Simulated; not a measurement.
Born–Oppenheimer molecular dynamics of GaH3Se (5 atoms, charge 0, multiplicity 1). It starts at the highest image of a converged band. Of that band: Neighbouring images differ by up to 2.1 eV, so the band resolves the path poorly. A vibrational analysis at the climbing image gives one clearly imaginary mode, 761i cm⁻¹: a first-order saddle point.

Theory: UKS revPBE/def2-mTZVP.

```json
{
 "ensemble": "NVE (velocity Verlet)",
 "time step": "0.5 fs",
 "steps asked": "200",
 "starting velocities drawn for": "300 K",
 "seed": "6403"
}
```

First frame:

```xyz
5
Properties=species:S:1:pos:R:3
Ga -0.833 -1.076 0.006
Se 0.165 1.546 -0.287
H -0.195 -1.482 1.422
H -0.590 -0.052 -1.262
H 1.504 0.991 0.079
```

(1) What does the run give?

(2) What happens to the structure?

(3) How do temperature and energy run in time?

## Answers

(1) The run went to its last step.

| Item | Value |
| --- | --- |
| steps done | 200 |
| time covered | 100 fs |
| mean temperature over the second half | 3041 K |
| spread of the potential energy over the second half | 42.0 meV per atom |
| mean potential energy of the second half above the start | -212.7 meV per atom |

The conserved energy stayed within 0.19 meV per atom of its start (net change -0.032 meV per atom), so the integration is sound. The system heated up, since it started high on the potential surface and ran downhill. A run of 0.1 ps of so small a system gives no equilibrium averages. The orbitals stay closed-shell, which can raise the energy where a bond breaks towards radicals; this wasn't checked here.

(2) The step under study would form Se2–H4 and break Ga1–H4. These pairs go: Se2–H4 2.02 → 3.19 Å, Ga1–H4 1.65 → 1.74 Å. In the last frame they stand as before the step (other bonds may differ from the relaxed reactants and products). It ends as one piece, GaH3Se. Pairs count as bonded within 1.25 times the sum of covalent radii (0.12 Å more for H–H). Another seed would give other details.

(3) 
| time (fs) | T (K) | potential energy less start (eV) | conserved less start (meV/atom) |
| --- | --- | --- | --- |
| 0.0 | 300 | 0.000 | 0.00 |
| 3.0 | 239 | 0.024 | 0.06 |
| 6.0 | 273 | 0.011 | 0.01 |
| 9.0 | 237 | 0.025 | 0.03 |
| 12.0 | 211 | 0.035 | 0.05 |
| 15.0 | 285 | 0.006 | 0.02 |
| 18.0 | 351 | -0.019 | 0.07 |
| 21.0 | 624 | -0.125 | 0.04 |
| 24.0 | 1067 | -0.297 | 0.08 |
| 27.0 | 1882 | -0.613 | 0.04 |
| 30.0 | 2889 | -1.004 | -0.07 |
| 33.0 | 3592 | -1.277 | -0.09 |
| 36.0 | 3855 | -1.379 | -0.14 |
| 39.0 | 3504 | -1.243 | -0.08 |
| 42.0 | 2875 | -0.999 | -0.06 |
| 45.0 | 2193 | -0.734 | 0.00 |
| 48.0 | 1901 | -0.620 | 0.11 |
| 51.0 | 2531 | -0.865 | 0.01 |
| 54.0 | 3538 | -1.256 | -0.11 |
| 57.0 | 4081 | -1.467 | -0.18 |
| 60.0 | 3764 | -1.344 | -0.10 |
| 63.0 | 3130 | -1.098 | 0.00 |
| 66.0 | 2694 | -0.929 | -0.06 |
| 69.0 | 2250 | -0.756 | 0.05 |
| 72.0 | 2414 | -0.820 | 0.06 |
| 75.0 | 3124 | -1.096 | -0.12 |
| 78.0 | 3438 | -1.217 | -0.09 |
| 81.0 | 3492 | -1.238 | -0.08 |
| 84.0 | 3487 | -1.237 | -0.11 |
| 87.0 | 3204 | -1.127 | -0.19 |
| 90.0 | 2352 | -0.795 | 0.09 |
| 93.0 | 2288 | -0.771 | 0.05 |
| 96.0 | 2842 | -0.987 | -0.13 |
| 99.0 | 3021 | -1.055 | -0.04 |

Time of the run: 4.5 min on 2 threads of Arm Neoverse V2, with other jobs on the host, peak memory 0.16 GiB.
